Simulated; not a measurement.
All-electron atom: Si IV in [Ne] 3s1.

All-electron calculation, scalar-relativistic Kohn-Sham, BLYP, spin-polarised, spherical densities, finite nucleus; open shells are filled with parallel spins first; Fermi nuclear charge, rms radius 3.1224 fm. Program: a radial shooting solver on a logarithmic mesh with Libxc functionals.

Energy parts (eV):
| part | energy |
|---|---|
| total | -7834.268 |
| kinetic | 7855.579 |
| electron-nucleus | -18302.528 |
| Hartree | 3156.763 |
| exchange-correlation | -544.081 |

Orbitals (lengths in bohr, moments of r in powers of bohr; r(max) is where P^2 peaks; r(90%) holds 90 % of the orbital's charge):
orbital  occ.  eigenvalue (eV)  r(90%)   r(max)
1s up       1        -1824.932   0.199  0.07260
1s down     1        -1824.734   0.199  0.07260
2s up       1        -175.7501   0.893   0.4536
2s down     1        -175.4827   0.892   0.4538
2p up       3        -132.0917   0.898   0.3860
2p down     3        -131.8219   0.896   0.3861
3s up       1         -40.4350    2.70    1.623

The highest occupied level is 3s up at -40.435 eV. Summed over all electrons, <r^2> = 6.777 bohr^2, which gives a Langevin (diamagnetic) susceptibility term of -5.37 x 10^-6 cm^3/mol. For comparison, the ionisation energy in NIST's Atomic Spectra Database is 45.142 eV (measured). In exact Kohn-Sham theory the highest level is minus the ionisation energy, but local and semilocal functionals leave it too shallow, through self-interaction and a potential that decays too fast; potentials with the right tail come closer.

Run on one thread of a shared host, so times are rough (Arm Neoverse V2): 0.12 s of CPU time, 0.12 s wall, 26 iterations on 2189 mesh points.
